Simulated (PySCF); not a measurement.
Compound: C₄H₅F₃S.
Z-matrix (Å and degrees, PBE0-D3(BJ)/def2-SVP geometry), rows numbered from 1:
```
F 
C   1  1.3333
F   2  1.3284  1  108.02
F   2  1.3317  1  106.78  3  -116.57
S   2  1.8091  1  112.93  3   119.57
C   5  1.7831  2   98.89  1    66.09
C   6  1.5028  5  120.34  2   -72.99
C   7  1.4927  6   60.25  5  -105.04
H   6  1.0938  5  114.11  2    76.09
H   7  1.0931  6  116.71  8  -109.61
H   7  1.0919  6  117.36  8   108.39
H   8  1.0926  6  116.95  7   109.87
H   8  1.0932  6  117.50  7  -107.91
```

Theory: PBE0-D3(BJ)/def2-SVP geometry optimisation, gas phase (PySCF).

Masses are those of the commonest isotopes; rigid-rotor values at the optimised geometry. The values belong to one conformer with, in the numbering `[F:1][C:2]([F:3])([F:4])[S:5][CH:6]1[CH2:7][CH2:8]1`, C2–S5–C6–C7 -73°.

What are A, B and C (GHz)?

Ia = 148.82, Ib = 432.57, Ic = 473.22 u·Å²; 505379 MHz·u·Å²/I gives 3396, 1168 and 1068 MHz, that is A = 3.3959, B = 1.1683, C = 1.0680 GHz.

What kind of rotor is it?

A near-prolate asymmetric top; Ray's κ = -0.914.

What does the inertial defect say?

Not planar: Δ = Ic − Ia − Ib = -108.17 u·Å². For a rigid frame Δ = −2 Σ m c², so Σ m c² = 54.08 u·Å² lies off the ab plane: 5.57 from hydrogen and 48.51 from heavier atoms. The atom farthest from that plane is 1.64 Å away.

Give the other two planar moments, Paa and Pbb, and the rms extents of the mass along the axes.

Paa = Σ m a² = (Ib + Ic − Ia)/2 = 378.49 and Pbb = Σ m b² = (Ia + Ic − Ib)/2 = 94.74 u·Å². With the mass M = 142.01 u, the rms extents √(P/M) along a, b and c are 1.63, 0.82, 0.62 Å.

Give the coordinates in the principal-axis frame, origin at the centre of mass.

The sense of each axis is arbitrary; atoms in the order of the calculation.
| atom | mass (u) | a (Å) | b (Å) | c (Å) |
| --- | --- | --- | --- | --- |
| F1 | 18.998 | 0.969 | 1.148 | 0.801 |
| C2 | 12.000 | 1.124 | 0.091 | 0.003 |
| F3 | 18.998 | 2.244 | -0.530 | 0.357 |
| F4 | 18.998 | 1.273 | 0.561 | -1.233 |
| S5 | 31.972 | -0.239 | -1.092 | 0.127 |
| C6 | 12.000 | -1.543 | -0.080 | -0.547 |
| C7 | 12.000 | -2.114 | 1.056 | 0.254 |
| C8 | 12.000 | -2.897 | -0.205 | 0.096 |
| H9 | 1.008 | -1.510 | 0.025 | -1.635 |
| H10 | 1.008 | -2.424 | 1.944 | -0.304 |
| H11 | 1.008 | -1.661 | 1.263 | 1.226 |
| H12 | 1.008 | -3.763 | -0.216 | -0.570 |
| H13 | 1.008 | -2.984 | -0.863 | 0.965 |

Which types of transition are allowed, and where do some lines up to J = 2 fall?

The dipole components are |μa| = 2.26 D, |μb| = 0.44 D, |μc| = 0.35 D. Intensities carry the squares of the components, which stand as 1.00 : 0.04 : 0.02 (a : b : c). Some lines, for components of 0.1 D or more:

| type | branch | J(Ka,Kc) | MHz | lower level (cm⁻¹) |
| --- | --- | --- | --- | --- |
| a | Q | 2(1,1) ← 2(1,2) | 301 | 0.295 |
| c | Q | 2(1,2) ← 2(0,2) | 2131 | 0.224 |
| c | Q | 1(1,1) ← 1(0,1) | 2228 | 0.075 |
| a | R | 1(0,1) ← 0(0,0) | 2236 | 0.000 |
| b | R | 2(0,2) ← 1(1,1) | 2242 | 0.149 |
| b | Q | 1(1,0) ← 1(0,1) | 2328 | 0.075 |
| b | Q | 2(1,1) ← 2(0,2) | 2432 | 0.224 |
| a | R | 2(1,2) ← 1(1,1) | 4372 | 0.149 |
| b | R | 1(1,1) ← 0(0,0) | 4464 | 0.000 |
| a | R | 2(0,2) ← 1(0,1) | 4469 | 0.075 |
| c | R | 1(1,0) ← 0(0,0) | 4564 | 0.000 |
| a | R | 2(1,1) ← 1(1,0) | 4573 | 0.152 |
| b | R | 2(1,2) ← 1(0,1) | 6600 | 0.075 |
| c | Q | 2(2,1) ← 2(1,1) | 6683 | 0.305 |
| b | Q | 2(2,0) ← 2(1,1) | 6686 | 0.305 |
| c | R | 2(1,1) ← 1(0,1) | 6901 | 0.075 |
| b | Q | 2(2,1) ← 2(1,2) | 6984 | 0.295 |
| b | R | 2(2,1) ← 1(1,0) | 11256 | 0.152 |
| c | R | 2(2,0) ← 1(1,0) | 11259 | 0.152 |
| c | R | 2(2,1) ← 1(1,1) | 11356 | 0.149 |
| b | R | 2(2,0) ← 1(1,1) | 11359 | 0.149 |

Estimate the classical rotational partition function at 200 K, 298.15 K and 500 K.

Point group C1, symmetry number σ = 1; q = (√π/σ)·√((kT/h)³/(ABC)), k/h = 20836.6 MHz/K: 232000 at 200 K, 422000 at 298.15 K, 916000 at 500 K.

PBE0-D3(BJ)/def2-SVP frequencies: not computed here. These are rigid-rotor constants of the computed structure; measured ground-state constants (B0) also hold zero-point vibration.

Time: 43 s of wall time. Hardware: one thread, Arm Neoverse V1, shared host. That covers the optimisation of the geometry.
